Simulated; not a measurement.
Breaking the C1–H4 bond in dimethyl selenide (SMILES C[Se]C) (multiplicity 1 held, fragments rigid). Energies count from the point at 1.088 Å.
Geometry at that point (charge 0, multiplicity 1):
```csv
atom,x (Å),y (Å),z (Å)
C,1.4414,-0.2539,0.8300
Se,0.0135,0.1222,-0.4606
C,-1.4883,-0.1695,0.7664
H,1.3560,-1.2746,1.1969
H,2.3854,-0.1353,0.3023
H,1.3958,0.4525,1.6562
H,-1.4777,-1.1930,1.1354
H,-2.4001,0.0025,0.1984
H,-1.4379,0.5341,1.5947
```

Restricted levels (R-, RO-) in cc, def2 and unpolarised 6-31G sets keep to the state of the molecule at rest. U- levels take the lowest unrestricted solution at each point, which mixes spins at long bonds. Curves can end on different states.

Frozen-core correlation. Filled d and f shells under p-block atoms count as core.

Codes used: unnamed code (Gaussian orbitals). Each number belongs to the level named beside it.

One of these levels gives 119.22 kcal/mol for the energy at R = 3.482 Å. Which?
(A) U-MP2/cc-pVDZ
(B) R-CCSD/cc-pVDZ
(C) R-SCS-MP2/cc-pVDZ

B, R-CCSD/cc-pVDZ. The others give 105.94 (U-MP2/cc-pVDZ), 131.83 (R-SCS-MP2/cc-pVDZ). At so long a bond, CCSD on a closed-shell reference ends too high, as does R-SCS-MP2 here: this is a failure of the method and not the bond's true energy.

Doubts at one or more of the structures used: a spin-contaminated determinant (U-MP2/cc-pVDZ); a restricted determinant that unrestricted orbitals would lower (R-SCS-MP2/cc-pVDZ, R-CCSD/cc-pVDZ); other coupled-cluster roots lie near (R-CCSD/cc-pVDZ); T1 above 0.05 (R-CCSD/cc-pVDZ).

The program is a quantum-chemistry and plane-wave code.
